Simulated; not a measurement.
Reactions of C₃H₇FS, SMILES `CCC(F)S`.

Program: an electronic-structure code. Geometries: PBE0-D4/def2-TZVP. ΔE: electronic, gas phase. CCSD(T)/CBS is the MP2 limit (def2-TZVPP, def2-QZVPP) plus CCSD(T) − MP2 in def2-TZVPP, frozen cores. This one scheme is used for every species, atoms too. For atomizations the MP2-based limit and the directly extrapolated one differ by several kJ/mol either way, and by 10 to 25 for some Ge, Se and Sn compounds, so smaller differences from it don't rank the levels. Functionals use def2-TZVPP. No spin–orbit coupling; open shells (•) take unrestricted orbitals. Spin–orbit coupling would lower the free atoms: a little for C, F, S. For Ga, Sc outer-core shells are correlated without core-valence functions, so the limit isn't a true one: a few kJ/mol of doubt a bond, and 10 to 20 or more in all where bonds break to atoms. Scalar relativity is left out up to krypton. Each species was taken in one conformer, which may not be the lowest.

| reaction | CCSD(T)/CBS(def2) (kcal/mol) |
| --- | --- |
| `CCC(F)S` + `CC(C)[O][GaH][Cl]` → `C[CH2][Ga]([Cl])[O]C(C)C` + `FCS` | -3.6 |
| `CCC(F)S` → `CSC(C)F` | 1.1 |
| `CCC(F)S` + H₂S → `FC(S)S` + ethane | 9.1 |
| `CCC(F)S` + H₂O → `CCC(O)F` + H₂S | -0.3 |
| `CCC(F)S` + H₂ → `CCCS` + H–F | ? |
| `CCC(F)S` + `[OH][Sc]([F])[F]` → `C[O][Sc]([F])[F]` + `CC(F)S` | 12.1 |
| `CCC(F)S` + H₂ → `CC(F)S` + CH₄ | ? |
| `CCC(F)S` → 3 C• + F• + 7 H• + S• | ? |
| `CCC(F)S` + `BN` → `BNC(F)S` + ethane | 7.6 |
| `CCC(F)S` + H₂ → `CCCF` + H₂S | -14.2 |

Problem. Fill in the missing values. (An estimate is asked.)

Solution. The program gave: `CCC(F)S` + H₂ → `CCCS` + H–F: -22.1 kcal/mol; `CCC(F)S` + H₂ → `CC(F)S` + CH₄: -15.9 kcal/mol; `CCC(F)S` → 3 C• + F• + 7 H• + S•: +1074.9 kcal/mol.

Largest T1 diagnostic: 0.017, for `[OH][Sc]([F])[F]`.

Wall-clock times of runs on species here (2 to 20 atoms): PBE0-D4/def2-TZVPP single point (20 runs), 0.05 to 8.5 s each on 2 to 4 threads, plus one NVIDIA H100 GPU for 2 of the runs; PBE0-D4/def2-TZVP vibrational analysis (16 runs), 0.15 s to 4.3 min each on 2 to 4 threads. They ran on various AMD EPYC, Arm Neoverse and Intel Xeon processors (where recorded). Some hosts and some GPUs were shared, and the program was a development build.
